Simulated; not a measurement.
Input (RI-MP2/def2-TZVPP):
A basis named .json is the Basis Set Exchange file of that set.

Input:
```yaml
crystal:
  periodic: [false, false, false]
  atoms:
    - {symbol: Si, position_ang: [0.11136034, -0.08220749, 1.48821560]}
    - {symbol: I, position_ang: [1.08590198, 1.75680104, -0.18246921]}
    - {symbol: I, position_ang: [-1.11531792, -1.73508585, -0.21064434]}
basis:
  gaussian:
    orbitals: def2-TZVPP
    fitting: {mean_field: def2-universal-jkfit, correlation: def2-TZVPP-RIFIT.json}
total_charge: -1
magnetization: {spin_polarized: true, initial_magnetization: 1}
correlation: {method: mp2, electrons: outside_noble_gas}
```

Output:

```
Functional definition: HF
integrals: 0.10 GiB planned
564 factors; integrals over basis functions are off by at most 9.7e-1 eV
491 factors; integrals over basis functions are off by at most 5.7e-1 eV
mean field: 0.52 GiB planned
mean field evaluation 1: about -24009.5817 eV, gradient 1.1e1 eV
mean field evaluation 2: about -24010.2100 eV, gradient 8.3e0 eV
mean field evaluation 4: about -24010.5096 eV, gradient 8.4e-1 eV
mean field evaluation 8: about -24010.5308 eV, gradient 2.7e-6 eV
mean field -24010.53081743 eV, -882.3707326184 hartree, gradient 2.7e-6 eV, S^2 0.782661; 0 other end points of the search recorded, 0 dependent functions left out
23 core orbitals not correlated
reference -24010.53081743 eV, -882.3707326184 hartree; 10, 9 occupied and 109, 110 virtual orbitals, 491 factors
second order -10.03962972 eV of doubles, -0.00000000 eV of singles
Total energy: -24020.57044715 eV, -882.7396822054 hartree
```
